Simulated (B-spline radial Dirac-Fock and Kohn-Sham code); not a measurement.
## X-ray scattering factor of Th³⁶⁺

System: the Th³⁶⁺ ion in the configuration [Kr] 4d10 4f8.

Model: Dirac-Fock densities. Program: a radial finite-basis atomic code. f₀ is the Fourier transform of the spherical electron density, S the Waller-Hartree incoherent function, and s = sin θ/λ. The electron scattering factor follows from the Mott-Bethe formula f_e = 0.023934 Å⁻¹·(Z − f₀)/s².

| s (Å⁻¹) | f₀ | S | f_e (Å) |
| --- | --- | --- | --- |
| 0 | 54.000 | 0.000 | – |
| 0.07 | 53.860 | 0.102 | 176.526 |
| 0.09 | 53.769 | 0.169 | 107.057 |
| 0.1 | 53.715 | 0.208 | 86.845 |
| 0.13 | 53.519 | 0.350 | 51.665 |
| 0.15 | 53.361 | 0.465 | 38.974 |
| 0.18 | 53.084 | 0.665 | 27.270 |
| 0.22 | 52.640 | 0.985 | 18.475 |
| 0.26 | 52.114 | 1.362 | 13.414 |
| 0.32 | 51.182 | 2.025 | 9.073 |
| 0.38 | 50.090 | 2.793 | 6.615 |
| 0.46 | 48.415 | 3.952 | 4.704 |
| 0.56 | 46.036 | 5.567 | 3.355 |
| 0.67 | 43.156 | 7.475 | 2.498 |
| 0.81 | 39.286 | 9.976 | 1.850 |
| 0.98 | 34.597 | 12.952 | 1.381 |
| 1.18 | 29.520 | 16.216 | 1.040 |
| 1.42 | 24.477 | 19.736 | 0.778 |
| 1.72 | 19.950 | 23.615 | 0.567 |
| 2.07 | 16.657 | 27.565 | 0.410 |
| 2.49 | 14.253 | 31.562 | 0.292 |
| 3.01 | 12.029 | 35.435 | 0.206 |
| 3.63 | 9.641 | 38.822 | 0.146 |

f₀ starts at the number of electrons, 54, and has fallen to half at s ≈ 1.30 Å⁻¹. The sum of ⟨r²⟩ over the electrons is 3.887 bohr². For an ion f_e diverges as s goes to zero, because of the net charge.

Values without a named source are computed, but for edge energies of neutral atoms, which are taken from tables.
